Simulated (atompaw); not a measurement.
# Rb (Z = 37) PAW (atompaw): all-electron and pseudo phase curves

| Property | Result |
| --- | --- |
| Element | Rb (Z = 37) |
| Generator | atompaw 4.2.0.5 |
| Type | PAW |
| Functional | LDA (PW92) |
| Relativity | scalar-relativistic |
| Frozen core | [Ar] 3d10 |
| Valence charge | 9 |
| Reference configuration | 4s2 4p6 4d0 5s0.5 5p0.5 |
| Partial waves | 4s (bound): rc 1.95 bohr; 5s (bound): rc 3.00 bohr; 4p (bound): rc 2.65 bohr; 5p (bound): rc 3.00 bohr; 4d (bound, empty): rc 3.00 bohr; 4d channel at 3.1 Ry: rc 3.00 bohr; 4f channel at 0.25 Ry: rc 3.00 bohr; 4f channel at 0.85 Ry: rc 3.00 bohr |
| Local potential | troulliermartins scheme with l = 4 at -0.5 Ry, radius 2.05 bohr |
| Core correction | smooth core density matched at 2.55 bohr |
| Augmentation charge | besselshape compensation charge, radius 3.00 bohr; PAW radius 3.00 bohr; waves and projectors: custom polynom vanderbiltortho |

The phase is arctan(r·u′/u) with u = r·R(r), unwrapped; energies in Ry, scanned from -4 to 5 Ry. A pole is an energy at which the radial function vanishes at the test radius. The pseudo phase is shifted by a multiple of π to meet the all-electron one at the reference energy, and phase errors are pseudo minus all-electron; the curves can meet again beyond the range given. Levels narrower than the energy grid can be missing from the lists of poles.

| channel | radius (bohr) | reference energy (Ry) | poles, all-electron | poles, pseudo | unbroken range about the reference energy with phases within 0.05 rad | phase error 1 Ry above the reference energy (rad) |
| --- | --- | --- | --- | --- | --- | --- |
| s | 3.02 | -0.20 | -2.33, 2.70 | -2.33, 2.15 | below 1.9 | -0.030 |
| p | 3.02 | -0.08 | -1.03, 3.71 | -1.03, 2.48 | below 0.8 | -0.082 |
| d | 3.02 | -0.03 | 0.96 | 0.96 | the whole range | -0.001 |
| f | 3.02 | 0.25 | 2.88 | 2.89 | below 4.5 | +0.000 |

Phases in the f channel:

```csv
E (Ry),all-electron,pseudo
-4.00,1.418,1.418
-3.76,1.414,1.414
-3.52,1.410,1.410
-3.28,1.405,1.405
-3.04,1.400,1.400
-2.80,1.395,1.395
-2.56,1.389,1.389
-2.32,1.382,1.382
-2.08,1.374,1.374
-1.84,1.365,1.365
-1.60,1.356,1.356
-1.36,1.344,1.344
-1.12,1.331,1.331
-0.88,1.316,1.316
-0.64,1.297,1.297
-0.40,1.273,1.273
-0.16,1.243,1.243
0.08,1.204,1.204
0.32,1.148,1.148
0.56,1.065,1.065
0.80,0.927,0.927
1.04,0.667,0.667
1.28,0.137,0.137
1.52,-0.588,-0.587
1.76,-1.044,-1.043
2.00,-1.269,-1.269
2.24,-1.395,-1.395
2.48,-1.477,-1.476
2.72,-1.536,-1.536
2.96,-1.585,-1.585
3.20,-1.629,-1.628
3.44,-1.674,-1.672
3.68,-1.723,-1.720
3.92,-1.786,-1.780
4.16,-1.877,-1.865
4.40,-2.037,-2.006
4.64,-2.400,-2.304
4.88,-3.270,-3.032
```

Cost: the atompaw run behind this took 5.3 s of wall time on one thread (processor not recorded).
